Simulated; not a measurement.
All-electron atom: Sc2+ in [Ar] 3d1 (the NIST ground configuration). All-electron calculation, non-relativistic Kohn-Sham, BP86, spin-polarised, spherical densities, point nucleus; open shells are filled with parallel spins first. Program: a radial shooting solver on a logarithmic mesh with Libxc functionals.

Local quantities along the radius. ELF = 1/(1 + alpha^2) is the electron localisation function; alpha = (tau - tau_W)/tau_unif compares the Pauli kinetic energy density with that of the uniform gas (summed over spins).

```
   r/bohr * ELF (the largest magnitude, 1, reaches the edge; | marks zero)
  0.00311 |                                                      *
  0.00405 |                                                      *
 0.005274 |                                                      *
 0.006867 |                                                      *
 0.008942 |                                                      *
  0.01164 |                                                      *
  0.01516 |                                                      *
  0.01974 |                                                      *
  0.02571 |                                                      *
  0.03347 |                                                      *
  0.04394 |                                                     *
  0.05721 |                                                  *
   0.0745 |                                      *
    0.097 |                   *
   0.1263 |              *
   0.1645 |                         *
   0.2142 |                                        *
   0.2789 |                                              *
   0.3631 |                                         *
   0.4728 |               *
   0.6157 |      *
   0.8017 |                                 *
    1.044 |                                              *
    1.359 |                                            *
     1.77 |                              *
    2.305 |       *
    3.001 |*
    3.908 *
    5.089 *
    6.626 *
```

On this mesh the ELF has minima near r = 0.13, 0.54 bohr, which separate the shells, and maxima near 0.28 (0.85), 1.0 (0.85).

Timing: the calculation behind this needed 0.18 s of wall time on one thread of Arm Neoverse N1. The host was shared, so the time is rough.
